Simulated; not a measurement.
Reactions of FH4InSi, SMILES `[F][InH][SiH3]`.

Isolated molecules relaxed with PBE0-D4/def2-TZVP; ΔE leaves out vibrations. CBS: MP2 limit from def2 TZ/QZ plus the TZ coupled-cluster correction, frozen cores. This one scheme is used for every species. def2 core potentials past Kr. For In outer-core shells are correlated without core-valence functions, which leaves a few kJ/mol of doubt a bond. One conformer a species, not always the lowest.

Task: Order these by ΔE at CCSD(T)/CBS, lowest first. (An estimate is asked.)
A. `[F][InH][SiH3]` + `NC(N)=O` → `NC(=O)N[SiH3]` + `[F][InH2]`
B. `[F][InH][SiH3]` + `CNC(C)C` → `CC(C)[NH][InH][F]` + `C[SiH3]`
C. `[F][InH][SiH3]` + `N#CO` → `N#C[O][InH][F]` + SiH₄
D. `[F][InH][SiH3]` + `OC[BH][AlH2]` → `O[CH2][In]([F])[SiH3]` + `[BH2][AlH2]`
E. `[F][InH][SiH3]` + `S[SiH](S)S` → `[SiH3][InH2]` + `F[Si](S)(S)S`

Result: B (-0.66 eV), E (-0.56 eV), C (-0.34 eV), A (-0.19 eV), D (+0.34 eV).

Largest T1 diagnostic: 0.017, for `N#C[O][InH][F]`.

Wall-clock times of runs on species here: PBE0-D4/def2-TZVP vibrational analysis (12 runs), 9 s to 3.5 min each. They ran on 2 to 4 threads of various AMD EPYC, Arm Neoverse and Intel Xeon processors (where recorded). Some shared hosts; development build.
